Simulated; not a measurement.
Results of a calculation; reference values are marked as such.
All-electron atom: Md2+ in [Rn] 5f13.

Code: a radial shooting solver on a logarithmic mesh with Libxc functionals. Model: scalar-relativistic Kohn-Sham, PBE, spin-unpolarised, spherical densities, point nucleus.

Energy parts (eV):
part                       energy
total                  -970175.32
kinetic                1199830.99
electron-nucleus      -2509370.59
Hartree                 354634.91
exchange-correlation    -15270.63

Orbitals (lengths in bohr, moments of r in powers of bohr; r(90%) holds 90 % of the orbital's charge):
orbital  occ.  eigenvalue (eV)   <1/r>      <r^2>      <r>  r(90%)
1s          2        -146707.7   148.2  0.0001975  0.01176  0.0221
2s          2        -28475.21   34.91   0.002916  0.04938  0.0776
2p          6        -22709.31   27.27   0.002774  0.04751  0.0779
3s          2        -7404.837   12.70    0.01875   0.1278   0.188
3p          6        -5840.114   10.60    0.02106   0.1346   0.202
3d         10        -4690.356   9.712    0.01770   0.1231   0.190
4s          2        -1993.916   5.563    0.08491   0.2743   0.392
4p          6        -1485.802   4.740     0.1023   0.3003   0.433
4d         10        -1047.620   4.272     0.1105   0.3102   0.457
4f         14        -607.3226   3.933     0.1041   0.2995   0.459
5s          2        -470.1747   2.579     0.3446   0.5552   0.782
5p          6        -307.0610   2.176     0.4485   0.6321   0.897
5d         10        -156.4122   1.829     0.6045   0.7295    1.06
5f         13         -20.3207   1.249      1.435    1.077    1.74
6s          2         -77.0513   1.085      1.682    1.226    1.75
6p          6         -40.2022  0.8198      2.793    1.573    2.29

The highest occupied level is 5f at -20.321 eV. For comparison, the ionisation energy in NIST's Atomic Spectra Database is 24.3 eV (semi-empirical). In exact Kohn-Sham theory the highest level is minus the ionisation energy, but local and semilocal functionals leave it too shallow, through self-interaction and a potential that decays too fast; potentials with the right tail come closer. Summed over all electrons, <r^2> = 51.91 bohr^2, which gives a Langevin (diamagnetic) susceptibility term of -41.1 x 10^-6 cm^3/mol.

Beside tabulated values, note that spin-unpolarised runs miss the spin-polarisation part of the exchange energy of open shells, and scalar-relativistic runs lack spin-orbit coupling.

Cost: the run behind this took 0.23 s on one thread (processor not recorded).
